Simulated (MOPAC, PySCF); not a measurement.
[Ti(CH3)4], neutral singlet in the gas phase. 

Cartesian coordinates (Å):
```xyz
17

Ti    -0.0007     0.0002    -0.0018
C      1.0232     0.4597     1.7372
H      2.0382     0.8409     1.4898
H      1.1217    -0.4495     2.3698
H      0.4719     1.2397     2.3067
C     -0.9841     1.6869    -0.6881
H     -0.4209     2.5992    -0.3930
H     -2.0054     1.7341    -0.2506
H     -1.0657     1.6540    -1.7966
C      1.3395    -0.6526    -1.4373
H      0.8415    -1.3750    -2.1204
H      2.2035    -1.1532    -0.9478
H      1.7101     0.2115    -2.0312
C     -1.3791    -1.4939     0.3871
H     -1.7369    -1.4139     1.4370
H     -0.9090    -2.4908     0.2394
H     -2.2478    -1.3972    -0.3002
```
Charge 0, multiplicity 1.

All levels are single points at this geometry (PBE-D3(BJ)/def2-SVP); Pople sets use spherical d functions. Orbital energies aren't observables, and empty levels follow the basis.

PM6 in MOPAC gives gap (eV) = 7.44.

Problem. Estimate the gap (eV) from each of these levels: TPSSh-D3(BJ)/def2-TZVP in PySCF; B3LYP/LANL2DZ in PySCF; M06-2X/6-31G* (LANL2DZ on Ti) in PySCF; HF/3-21G in PySCF; HF/6-31G* (LANL2DZ on Ti) in PySCF.

Solution. 
```csv
level,gap (eV)
TPSSh-D3(BJ)/def2-TZVP in PySCF,4.79
B3LYP/LANL2DZ in PySCF,5.68
M06-2X/6-31G* (LANL2DZ on Ti) in PySCF,8.39
HF/3-21G in PySCF,12.82
HF/6-31G* (LANL2DZ on Ti) in PySCF,12.09
```
